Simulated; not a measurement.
A set of 12 reactions (redistribution), with CCSD(T)/CBS values in kJ/mol:

```
                                                                                                 reaction      ΔE
                                                `C[N](C)[SbH2]` + `F[SiH2]P` → `F[SiH2][SbH2]` + `CN(C)P`   -21.2
                                              `O=C[S][GaH2]` + `[SiH3]CS` → `S[CH2][GaH2]` + `O=CS[SiH3]`    27.6
`[O]=[V]([F])([F])[F]` + `[OH][Zr]([F])([Cl])[SeH]` → `[O]=[V]([F])([F])[Cl]` + `[OH][Zr]([F])([F])[SeH]`    -8.7
      `C#[C][Ti]([F])([F])[F]` + `[NH2][Sc]([OH])[OH]` → `C#[C][Ti]([OH])([F])[F]` + `[NH2][Sc]([OH])[F]`   -18.3
                              `F[SiH2][O][GeH2][Cl]` + `C[SiH](O)O` → `F[SiH2][O][GeH3]` + `O[SiH](O)CCl`   157.3
            `[BH2][GeH2][SiH2][SiH3]` + `C[Te][SiH2][SiH3]` → `[SiH3][SiH2][GeH2][SiH2][SiH3]` + `B[Te]C`   -55.8
                        `C[B]([SiH3])[SnH3]` + `C=C[SiH2][SiH3]` → `CB([SiH3])[SiH3]` + `C=C[SiH2][SnH3]`   -12.1
                                                              `CS[SiH2]BO` + `BOC` → `BO[SiH2]SC` + `CBO`  -218.8
                                            `[AlH2][O][SiH2]Br` + `BOC=N` → `N=C[O][AlH2]` + `BO[SiH2]Br`    24.1
                        `[AlH2][NH][Si]1(Cl)CO1` + `FC#C[SiH3]` → `F[Si]1(Cl)CO1` + `[AlH2][NH]C#C[SiH3]`  -148.5
          `C[O][Al]([OH])[SiH3]` + `O[SiH2][SiH](Cl)Cl` → `C[O][Al]([OH])[Cl]` + `O[SiH2][SiH]([SiH3])Cl`   -58.9
                    `[O]=[Nb]([F])([F])[F]` + `[OH][InH][Cl]` → `[O]=[Nb]([OH])([F])[F]` + `[F][InH][Cl]`    -1.5
```

Calculated with an electronic-structure code (gas phase, PBE0-D4/def2-TZVP geometries, no zero-point term in ΔE). CBS: MP2 limit from def2 TZ/QZ plus the TZ coupled-cluster correction, frozen cores. Functionals use def2-TZVPP. B3LYP here is the variant with VWN-RPA as its local correlation; programs differ in this. Elements past krypton have def2 core potentials. For Br, Ga, Ge, In, Nb, Sb, Sc, Se, Sn, Te, Ti, V, Zr outer-core shells are correlated without core-valence functions, which leaves a few kJ/mol of doubt a bond. Scalar relativity is left out up to krypton. One conformer a species, not always the lowest. Close contacts that the SMILES don't draw, and that count in the energies: Ga···S 2.62 Å in `S[CH2][GaH2]`.

(1) Give the mean, mean absolute and largest difference (level minus CCSD(T)/CBS, kJ/mol) for: PBE-D4, r2SCAN-D4, B3LYP-D4, ωB97X-V, PBE, r2SCAN, PBE0, HF/def2-TZVPP, MP2/def2-TZVPP, SCS-MP2/def2-TZVPP, CCSD/def2-TZVPP, SCS-MP2/def2-QZVPP, HF/CBS(def2), MP2/CBS(def2). (An estimate is asked.)

The largest T1 diagnostic in the set is 0.032, for `[O]=[V]([F])([F])[Cl]` (customary mark 0.02).

CCSD(T)/CBS is a level of theory with its own doubt, and the functionals carry their triple-zeta basis error, so these figures describe this set and don't rank the functionals.

Answers

(1) The calculation gave: 
| level | mean | mean absolute | largest |
| --- | --- | --- | --- |
| PBE-D4 | 1.1 | 5.4 | 24.2 |
| r2SCAN-D4 | -0.7 | 2.8 | -5.0 |
| B3LYP-D4 | -0.3 | 2.9 | 6.5 |
| ωB97X-V | 1.0 | 3.0 | 7.2 |
| PBE | 1.3 | 5.0 | 24.8 |
| r2SCAN | -0.6 | 2.7 | -4.4 |
| PBE0 | 0.3 | 3.7 | 14.0 |
| HF/def2-TZVPP | 0.5 | 10.0 | 21.5 |
| MP2/def2-TZVPP | -2.1 | 4.0 | -14.1 |
| SCS-MP2/def2-TZVPP | -0.7 | 2.3 | -10.0 |
| CCSD/def2-TZVPP | 0.8 | 1.7 | 4.7 |
| SCS-MP2/def2-QZVPP | -0.9 | 2.9 | -11.0 |
| HF/CBS(def2) | 0.6 | 10.2 | 23.0 |
| MP2/CBS(def2) | -2.7 | 4.2 | -16.1 |

Wall times of runs on species here (4 to 17 atoms): PBE-D4/def2-TZVPP single point (48 runs), 0.8 to 8.6 s each on 2 to 4 threads, plus one NVIDIA H100 GPU for 2 of the runs; B3LYP-D4/def2-TZVPP single point (48 runs), 1.2 to 15 s each on 2 to 4 threads, plus one NVIDIA H100 GPU for 2 of the runs; wB97X-V/def2-TZVPP single point (48 runs), 2.3 to 22 s each on 2 to 4 threads, plus one NVIDIA H100 GPU for 2 of the runs; CCSD(T)/def2-QZVPP single point, 10 s on one NVIDIA H100 GPU, with 2 threads; PBE0-D4/def2-TZVP relaxation (48 runs), 4.7 s to 2.5 min each on 2 to 4 threads, plus one NVIDIA H100 GPU for 4 of the runs; PBE0-D4/def2-TZVP vibrational analysis (35 runs), 14 s to 3.5 min each on 2 to 4 threads, plus one NVIDIA H100 GPU for one of the runs. They ran on various AMD EPYC, Arm Neoverse and Intel Xeon processors (where recorded). Some hosts and some GPUs were shared, so the times are rough. The program was a development build.
